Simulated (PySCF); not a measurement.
A species of formula C5H5F3O2 has this rotational fingerprint, computed with PBE0/pcSseg-1 in PySCF (dipole) on a GFN2-xTB geometry, gas phase:

* Rotational constants: A = 3217, B = 677.4, C = 652.6 MHz
* Dipole components: |μa| = 1.94 D, |μb| = 1.10 D, |μc| = 1.36 D
* Inertial defect: -128.80 u·Å²
* κ: -0.98

**Question.** Which candidate fits, each taken in the one conformer that was computed?
A. `[CH2:1]=[CH:2][O:3][C:4](=[O:5])[CH2:6][C:7]([F:8])([F:9])[F:10]` with C1–C2–O3–C4 180°, C2–O3–C4–O5 -2°, O3–C4–C6–C7 -80°
B. `[OH:1][C@@:2]12[CH2:3][C@@H:4]1[C@H:5]2[O:6][C:7]([F:8])([F:9])[F:10]` with H–O1–C2–C3 -152°, C4–C5–O6–C7 157°
C. `[CH2:1]=[CH:2][C:3](=[O:4])[O:5][CH2:6][C:7]([F:8])([F:9])[F:10]` with C1–C2–C3–O4 2°, C2–C3–O5–C6 177°, C3–O5–C6–C7 -104° (2,2,2-trifluoroethyl acrylate)
D. `[F:1][CH:2]([F:3])[O:4][C:5]1=[CH:6][O:7][CH2:8][C@H:9]1[F:10]` with F1–C2–O4–C5 165°, C2–O4–C5–C6 -154°

**Answer.** C. It is C=CC(=O)OCC(F)(F)F, a near-prolate asymmetric top, point group C1. The candidates at the same level (rigid rotor, commonest isotopes):

| SMILES | A (MHz) | B (MHz) | C (MHz) | μa (D) | μb (D) | μc (D) | Δ (u·Å²) | point group | rotor |
| --- | --- | --- | --- | --- | --- | --- | --- | --- | --- |
| FC(F)OC1=COC[C@H]1F | 2762 | 858.8 | 720.2 | 2.43 | 0.36 | 0.23 | -69.76 | C1 | asymmetric top |
| C=CC(=O)OCC(F)(F)F | 3217 | 677.4 | 652.6 | 1.94 | 1.10 | 1.36 | -128.80 | C1 | near-prolate asymmetric top |
| C=COC(=O)CC(F)(F)F | 2556 | 778.4 | 683.8 | 1.48 | 0.66 | 1.76 | -107.91 | C1 | asymmetric top |
| O[C@@]12C[C@@H]1[C@H]2OC(F)(F)F | 2849 | 884.1 | 802.1 | 1.75 | 0.74 | 0.74 | -118.91 | C1 | near-prolate asymmetric top |

`O[C@@]12C[C@@H]1[C@H]2OC(F)(F)F` has B 31 % too high; `FC(F)OC1=COC[C@H]1F` has B 27 % too high; `C=COC(=O)CC(F)(F)F` has A 21 % too low. No structure here is proved a minimum.

Time and hardware: 4 timed runs behind this (PBE0/pcSseg-1 NMR shielding; inputs of 15 atoms) needed 24 to 32 s of wall time each, on one thread of Arm Neoverse V1 (where recorded). Some hosts were shared with other jobs, which can slow a run.
